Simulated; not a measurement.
Basis sets compared for [WS(SMe)4]- (C4H12S5W⁻). The state is a doublet with charge -1. Geometry r2SCAN-D4/def2-SVP. The program on 4 threads of Intel Xeon on a shared host; times are rough, and most runs start from earlier orbitals.

```xyz
22

W    -0.457    1.289   -0.022
S    -1.175    3.318   -0.057
S     1.946    1.455   -0.532
C     2.528   -0.265   -0.358
H     2.331   -0.649    0.657
H     3.613   -0.284   -0.552
H     2.018   -0.913   -1.089
S    -0.388    0.324   -2.220
C    -2.017   -0.281   -2.803
H    -2.719   -0.379   -1.960
H    -1.886   -1.252   -3.309
H    -2.425    0.441   -3.529
S    -2.435   -0.078    0.509
C    -1.803   -1.786    0.393
H    -1.396   -1.990   -0.612
H    -2.636   -2.477    0.598
H    -1.007   -1.946    1.138
S     0.074    0.565    2.205
C     1.714    1.137    2.789
H     2.331    1.475    1.941
H     2.218    0.316    3.326
H     1.571    1.977    3.486
```

In the def2 sets W takes a core potential; there is no spin–orbit coupling. At PBE-D4/def2-SVP the highest occupied level of the charge -1 doublet lies above zero (up to 0.26 eV). By energy differences its removal costs 2.03 eV (vertical, to the charge 0 singlet, at PBE-D4/def2-SVP); self-interaction error and the lack of diffuse functions both raise the level. No other spin state of charge -1 was run.

| level | functions | energy (Eh) | HOMO (eV) | LUMO (eV) | wall time |
| --- | --- | --- | --- | --- | --- |
| PBE-D4/def2-SVP | 238 | -2216.2073 | 0.26 | 1.06 | 7.5 s |
| PBE0-D4/def2-SVP | 238 | -2216.3376 | -1.17 | 1.64 | 13 s |

(1) Estimate the rows for PBE-D4/def2-SVPD, PBE0-D4/def2-SVPD.

## Answers

(1) 
| level | functions | energy (Eh) | HOMO (eV) | LUMO (eV) | wall time |
| --- | --- | --- | --- | --- | --- |
| PBE-D4/def2-SVPD | 346 | -2216.2519 | -0.09 | 0.68 | 17 s |
| PBE0-D4/def2-SVPD | 346 | -2216.3773 | -1.42 | 1.32 | 32 s |
